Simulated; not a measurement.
# A basis-limit estimate, worked out

An elementary step of C₂H₈BNS, closed shell (C₂H₈BNS ([CH3][NH][B]([CH3])[SH]) → C₂H₆BN ([CH3][B][N][CH3]) + H₂S; B–S, N–H broken or loosened, S–H formed or tightened). “Start” and “end” are the PBE0-D4/def2-TZVP structures reached by relaxing down either side of its saddle point, with the molecules still in contact.

Program: an electronic-structure code. Basis: def2-TZVPP and def2-QZVPP. Cores are frozen in the correlated methods.

Energies in eV:

| quantity | end | start |
| --- | --- | --- |
| Hartree–Fock, triple zeta (X = 3) | -15160.79051 | -15162.50792 |
| Hartree–Fock, quadruple zeta (X = 4) | -15161.30813 | -15163.01979 |
| MP2 correlation, X = 3 | -22.96891 | -23.00254 |
| MP2 correlation, X = 4 | -24.56828 | -24.61412 |
| CCSD(T) correlation, X = 3 | -25.47769 | -25.51224 |

Problem. Work out the step energy at the basis limit: extrapolate Hartree–Fock as E(X) = E∞ + A exp(−7.88 √X) and the MP2 correlation as E(X) = E∞ + B X^−2.97 (the exponents that Neese and Valeev fitted for def2-TZVPP and QZVPP), then add CCSD(T) − MP2 in triple zeta.

Solution. Each step is linear, so take the differences first (end − start): Hartree–Fock 1.71741 (X = 3) and 1.71166 (X = 4); MP2 correlation 0.03363 and 0.04584; CCSD(T) correlation 0.03455.
Two points give E∞ = E(4) + w [E(4) − E(3)], with w = 1/(exp(7.88 (2 − √3)) − 1) = 0.1377 for Hartree–Fock and w = 1/((4/3)^2.97 − 1) = 0.7407 for the correlation.
Hartree–Fock: 1.71166 + 0.1377 × (-0.00575) = 1.7109 eV.
MP2 correlation: 0.04584 + 0.7407 × 0.01221 = 0.0549 eV.
CCSD(T) − MP2: 0.03455 − 0.03363 = 0.0009 eV.
Sum: 1.7109 + 0.0549 + 0.0009 = 1.7667 eV, or 40.74 kcal/mol. Plain CCSD(T) in triple zeta gives 1.7520 eV, so the larger basis shifts the result by 0.0147 eV.

T1 diagnostic: at most 0.014.

Labels in which every atom is bracketed show which atoms are joined, not bond orders.

For scale, one of the runs: CCSD(T)/def2-TZVPP, 278 basis functions, launched by `dft run in.yaml --threads 8 --pin off --events-out ev --progress --plain --max-ram 19148MiB`. Time: 99 s of wall clock on 8 CPU threads of a Oxide Virtual Turin-like; the host was shared. Peak host memory: 7.9 GiB.
